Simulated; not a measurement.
Calculated with an electronic-structure code (gas phase, PBE0-D4/def2-TZVP geometries, no zero-point term in ΔE). CBS: MP2 limit from def2 TZ/QZ plus the TZ coupled-cluster correction, frozen cores. This one scheme is used for every species. DFT in def2-TZVPP. HSE06 is defined as in plane-wave codes. Each species was taken in one conformer, which may not be the lowest.

`[NH2][AlH][O]CF` + `BS` → `B[S][AlH][NH2]` + `OCF`  (ligand exchange at the Al–O bond)

```json
{"level": "HSE06", "ΔE (kJ/mol)": "32.7"}
{"level": "LC-ωPBE", "ΔE (kJ/mol)": "39.5"}
{"level": "HF/def2-QZVPP", "ΔE (kJ/mol)": "49.2"}
{"level": "MP2/def2-QZVPP", "ΔE (kJ/mol)": "37.3"}
```

Task: What does CCSD(T)/CBS give? (Best estimate.)

Result: The calculation gave: +38.0 kJ/mol. The listed levels differ from it by -5.3, 1.5, 11.2, -0.7 kJ/mol.

Largest T1 diagnostic among the species: 0.015.

Leaving LDA and LC-ωPBE aside and taking each functional with its dispersion term where it has one, the values, not all of them listed here, spread over 18.4 kJ/mol, from HSE06-D4 to CAM-B3LYP-D4. LDA lies +3.9 kJ/mol from PBE without D4. In def2-TZVPP, CCSD(T) changes the Hartree–Fock value by −7.5 kJ/mol (the triples alone add −2.3 kJ/mol) and MP2 changes it by −9.7 kJ/mol.

CCSD(T)/CBS has its own doubt, a few kJ/mol and more with outer-core shells, so smaller differences from it don't rank the levels.

Wall-clock times of runs on species here (5 to 10 atoms): HSE06-D4/def2-TZVPP single point, 1 s on 2 threads; PBE0-D4/def2-TZVP vibrational analysis (4 runs), 8 s to 2 min each on 2 to 4 threads. They ran on various AMD EPYC, Arm Neoverse and Intel Xeon processors (where recorded). Some hosts were shared with other jobs. The program was a development build.
